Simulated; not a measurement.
Reactions of C₃H₈SSi, SMILES `CC[Si]SC`.

Gas-phase electronic energies from the program, PBE0-D4/def2-TZVP geometries. CCSD(T)/CBS is the MP2 limit (def2-TZVPP, def2-QZVPP) plus CCSD(T) − MP2 in def2-TZVPP, frozen cores. This one scheme is used for every species. Each species was taken in one conformer, which may not be the lowest.

(1) Order these by ΔE at CCSD(T)/CBS, lowest first. (Best estimate.)
A. `CC[Si]SC` + HCl → `CS[Si]Cl` + ethane
B. `CC[Si]SC` + H–F → `CC[Si]F` + CH₃SH
C. `CC[Si]SC` + `N=C(O)Cl` → `COC(=N)Cl` + `C[Si]SC`
D. `CC[Si]SC` + `CSC` → `CS[Si]SC` + propane
E. `CC[Si]SC` + `CCBO[SiH3]` → `CS[Si]O[SiH3]` + `CCBCC`

Largest T1 diagnostic: 0.015, for `CS[Si]SC`.

## Answers

(1) A (-144.3 kJ/mol), D (-101.6 kJ/mol), B (-51.5 kJ/mol), E (-13.8 kJ/mol), C (+36.9 kJ/mol).

Wall times of runs on species here: PBE0-D4/def2-TZVP vibrational analysis (14 runs), 1.2 s to 6.5 min each. They ran on 2 to 4 threads of various AMD EPYC, Arm Neoverse and Intel Xeon processors (where recorded). Some shared hosts; development build.
